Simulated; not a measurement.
Q: Method: scalar-relativistic Kohn-Sham, LDA (Slater exchange, Perdew-Wang correlation), spin-polarised, spherical densities, finite nucleus; open shells are filled with parallel spins first (spin-orbit coupling, left out, can overturn this in heavy ions); Fermi nuclear charge, rms radius of each element as measured or else 0.836 A^(1/3) + 0.57 fm; computed with a radial shooting solver on a logarithmic mesh with Libxc functionals. Each species is in its NIST ground configuration. Rank Ba2+, Be2+, Sr2+, Ca2+, Mg2+, Ra2+ by radius at which the density is 0.001 e/bohr^3 (bohr), largest first.

A: Ra2+ 3.92, Ba2+ 3.74, Sr2+ 3.33, Ca2+ 2.99, Mg2+ 2.21, Be2+ 1.48.

Cost: 12 timed runs behind this needed 0.03 to 0.31 s of wall time each (median 0.14 s), on one thread (processor not recorded).
